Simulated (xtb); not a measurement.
C5H7O2, charge -1, singlet, from a rough starting geometry (a state made from the parent by changing its charge); xtb 6.7.1 with GFN2-xTB.

Input for xtb:
```
$ xtb mol.xyz --gfn 2 --chrg -1 --opt vtight --json

# file mol.xyz
14

C      2.44080301    -0.03127325     0.13809761
C      1.14634679    -0.73621565    -0.36839528
O      1.33987112    -1.80928057    -0.98784755
C     -0.05583421    -0.05284658    -0.07396762
C     -1.34624817    -0.34807596    -0.24589402
C     -2.32129869     0.64431966     0.22572693
O     -1.81198444    -1.37919979    -0.86548228
H      3.20084128    -0.81504768     0.29452892
H      2.30317216     0.47804978     0.98707129
H      2.77324012     0.61486861    -0.67325852
H      0.15330937     0.92328936     0.59784024
H     -2.11253349     0.93010458     1.16541126
H     -3.37865917     0.22540063     0.26228383
H     -2.45757445     1.54359469    -0.43862403
```

Q: What does xtb print? Leave out banner, timings and long lists.

A: 
```
   ID    Z sym.   atoms
    1    6 C      1, 2, 4-6
    2    8 O      3, 7
    3    1 H      8-14

           -------------------------------------------------
          |                Calculation Setup                |
           -------------------------------------------------

           -------------------------------------------------
          |                 G F N 2 - x T B                 |
           -------------------------------------------------

          ...................................................
          :                      SETUP                      :
          :.................................................:
          :  # basis functions                  35          :
          :  # atomic orbitals                  35          :
          :  # shells                           21          :
          :  # electrons                        40          :
          :  max. iterations                   250          :
          :  Hamiltonian                  GFN2-xTB          :
          :  restarted?                      false          :
          :  GBSA solvation                  false          :
          :  PC potential                    false          :
          :  electronic temp.          300.0000000     K    :
          :  accuracy                    1.0000000          :
          :  -> integral cutoff          0.2500000E+02      :
          :  -> integral neglect         0.1000000E-07      :
          :  -> SCF convergence          0.1000000E-05 Eh   :
          :  -> wf. convergence          0.1000000E-03 e    :
          :  Broyden damping             0.4000000          :
          :  net charge                         -1          :
          :  unpaired electrons                  0          :
          ...................................................

 iter      E             dE          RMSdq      gap      omega  full diag
   1    -22.7415459 -0.227415E+02  0.501E+00    3.96       0.0  T
   2    -22.8415083 -0.999623E-01  0.202E+00    2.90       1.0  T
   3    -22.8486512 -0.714292E-02  0.137E+00    3.30       1.0  T
   4    -22.8513667 -0.271550E-02  0.271E-01    3.09       1.0  T
   5    -22.8518935 -0.526876E-03  0.102E-01    3.15       1.0  T
   6    -22.8519057 -0.121938E-04  0.587E-02    3.15       1.0  T
   7    -22.8519197 -0.139392E-04  0.117E-02    3.15       2.3  T
   8    -22.8519201 -0.450953E-06  0.565E-03    3.15       4.7  T
[...]
 * total energy  :   -22.6002689 Eh     change       -0.4214337E-05 Eh
 * total energy  :   -22.6002712 Eh     change       -0.2272075E-05 Eh
 * total energy  :   -22.6002729 Eh     change       -0.1782545E-05 Eh
 * total energy  :   -22.6002744 Eh     change       -0.1412537E-05 Eh
 * total energy  :   -22.6002757 Eh     change       -0.1381886E-05 Eh
 * total energy  :   -22.6002777 Eh     change       -0.1993281E-05 Eh
 * total energy  :   -22.6002793 Eh     change       -0.1560876E-05 Eh
 * total energy  :   -22.6002817 Eh     change       -0.2373898E-05 Eh
 * total energy  :   -22.6002834 Eh     change       -0.1752574E-05 Eh
 * total energy  :   -22.6002844 Eh     change       -0.1027016E-05 Eh
 * total energy  :   -22.6002848 Eh     change       -0.3918662E-06 Eh
 * total energy  :   -22.6002849 Eh     change       -0.9001694E-07 Eh
   *** GEOMETRY OPTIMIZATION CONVERGED AFTER 30 ITERATIONS ***
         :: total energy             -22.600284930099 Eh    ::
[...]

 Mol. C6AA /au·bohr⁶  :       2195.058340
 Mol. C8AA /au·bohr⁸  :      48465.127252
 Mol. α(0) /au        :         71.147255

Wiberg/Mayer (AO) data.
largest (>0.10) Wiberg bond orders for each atom

 ---------------------------------------------------------------------------
     #   Z sym  total        # sym  WBO       # sym  WBO       # sym  WBO
 ---------------------------------------------------------------------------
     1   6 C    3.987 --     8 H    0.991     9 H    0.983    10 H    0.983
                             2 C    0.946
     2   6 C    3.957 --     3 O    1.611     4 C    1.317     1 C    0.946
     3   8 O    1.935 --     2 C    1.611     4 C    0.135
     4   6 C    3.916 --     5 C    1.317     2 C    1.317    11 H    0.970
                             7 O    0.135     3 O    0.135
     5   6 C    3.957 --     7 O    1.611     4 C    1.317     6 C    0.946
     6   6 C    3.987 --    13 H    0.991    12 H    0.983    14 H    0.983
                             5 C    0.946
     7   8 O    1.935 --     5 C    1.611     4 C    0.135
     8   1 H    1.000 --     1 C    0.991
     9   1 H    1.000 --     1 C    0.983
    10   1 H    1.000 --     1 C    0.983
    11   1 H    0.998 --     4 C    0.970
    12   1 H    1.000 --     6 C    0.983
    13   1 H    1.000 --     6 C    0.991
    14   1 H    1.000 --     6 C    0.983
 ---------------------------------------------------------------------------

Topologies differ in total number of bonds
Writing topology from bond orders to xtbtopo.mol

molecular dipole:
                 x           y           z       tot (Debye)
 q only:        0.428       2.599       1.170
   full:        0.513       3.141       1.413       8.852
molecular quadrupole (traceless):
                xx          xy          yy          xz          yz          zz
 q only:       -3.709      -0.320      -4.292      -0.794      -6.792       8.001
  q+dip:       -1.410      -1.037      -6.473      -1.032      -7.971       7.883
   full:       -2.259      -0.941      -6.598      -1.081      -8.567       8.857

optimized geometry written to: xtbopt.xyz

           -------------------------------------------------
          | TOTAL ENERGY              -22.600284930099 Eh   |
          | GRADIENT NORM               0.000060629262 Eh/α |
          | HOMO-LUMO GAP               3.283876573642 eV   |
           -------------------------------------------------

normal termination of xtb
```
